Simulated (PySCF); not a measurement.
Input for PySCF:
```python
from pyscf import gto, scf, dft

mol = gto.M(
    atom='''
F    -0.000000   -0.000000   -1.329701
Ge    0.000000    0.000000    0.373978
''',
    basis='6-31g*',
    charge=1,
    spin=0,
    verbose=4,
)

mf = dft.RKS(mol)
mf.xc = 'tpss'
mf.kernel()
```

### Question
What nuclear repulsion energy does TPSS/6-31G* (PySCF) give?

### Answer
89.4553 Eh

### Question
Predict the total energy from TPSS/6-31G*.

### Answer
-2176.249587 Ha

### Question
Estimate the number of basis functions that TPSS/6-31G* returns for this input.

### Answer
46

### Question
Predict the HOMO-LUMO gap from TPSS/6-31G*.

### Answer
5.78 eV

### Question
Estimate the HOMO energy that TPSS/6-31G* returns for this input.

### Answer
-16.60 eV

### Question
What is the computed Mulliken (on the basis functions themselves) charges in atom order (TPSS/6-31G*)?

### Answer
F1 -0.22, Ge2 1.22
